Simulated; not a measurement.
Co2+, 25 electrons, occupied as [Ar] 3d7. Calculated with a radial shooting solver on a logarithmic mesh with Libxc functionals: Dirac Kohn-Sham, LDA (Slater exchange, Perdew-Wang correlation), spin-unpolarised, spherical densities, point nucleus; open shells are shared between the two j in proportion to 2j + 1; speed of light set to 205.554 atomic units (1.5 times the physical value, a model run).

Unscreened Slater integrals over Kohn-Sham orbitals (hartree). Large and small components are both included.

integral,value
"F0(3d5/2,3d5/2)",0.91502
"F2(3d5/2,3d5/2)",0.41652
"F4(3d5/2,3d5/2)",0.25779
"F0(3d5/2,3d3/2)",0.91608
"F2(3d5/2,3d3/2)",0.41701
"G2(3d5/2,3d3/2)",0.41686
"G4(3d5/2,3d3/2)",0.25800
"F0(3d5/2,3p3/2)",0.99695
"F2(3d5/2,3p3/2)",0.46532
"G1(3d5/2,3p3/2)",0.57650
"G3(3d5/2,3p3/2)",0.34770
"F0(3d5/2,3p1/2)",0.99935
"G3(3d5/2,3p1/2)",0.34840
"F0(3d3/2,3d3/2)",0.91713
"F2(3d3/2,3d3/2)",0.41750
"F0(3d3/2,3p3/2)",0.99820
"F2(3d3/2,3p3/2)",0.46595
"G1(3d3/2,3p3/2)",0.57716
"G3(3d3/2,3p3/2)",0.34813
"F0(3d3/2,3p1/2)",1.0006
"G1(3d3/2,3p1/2)",0.57872
"F0(3p3/2,3p3/2)",1.1019
"F2(3p3/2,3p3/2)",0.54914
"F0(3p3/2,3p1/2)",1.1048
"G2(3p3/2,3p1/2)",0.55041
"F0(3p1/2,3p1/2)",1.1078

Timing: the run behind this took 0.12 s of wall time on one thread of Arm Neoverse N1. The host was shared, so the time is rough.
